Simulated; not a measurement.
Fm41+, 59 electrons, occupied as [Kr] 4d10 4f13 (the NIST ground configuration). Calculated with a radial shooting solver on a logarithmic mesh with Libxc functionals: scalar-relativistic Kohn-Sham, r2SCAN, spin-polarised, spherical densities, finite nucleus; open shells are filled with parallel spins first (spin-orbit coupling, left out, can overturn this in heavy ions); meta-GGA in the generalised Kohn-Sham scheme; Fermi nuclear charge, rms radius 5.89 fm (estimated from 0.836 A^(1/3) + 0.57 fm).

Normalised radial functions P(r) = r R(r), r in bohr:

r          4d down   4f up
0.0009499   0.0001  0.0000
0.001395    0.0002  0.0000
0.002048    0.0006  0.0000
0.003006    0.0017  0.0000
0.004378    0.0044  0.0000
0.006428    0.0118  0.0001
0.009437    0.0311  0.0005
0.01385     0.0791  0.0021
0.02034     0.1897  0.0081
0.02986     0.4149  0.0291
0.04384     0.7864  0.0953
0.06437     1.1852  0.2765
0.0945      1.1752  0.6773
0.1387      0.2120  1.3177
0.2037     -1.3772  1.8979
0.2967     -2.0561  1.8588
0.4356     -1.2400  1.0885
0.6395     -0.2876  0.3055
0.9388     -0.0183  0.0284
1.378      -0.0002  0.0005

4d down: eigenvalue -2387.5 eV, 1 radial node at r = 0.146 bohr, <r> = 0.304 bohr, 90 % of the charge inside 0.446 bohr. 4f up: eigenvalue -1960.2 eV, 0 radial nodes, <r> = 0.288 bohr, 90 % of the charge inside 0.435 bohr.

The run behind this took 0.21 s of wall time on one thread (processor not recorded).
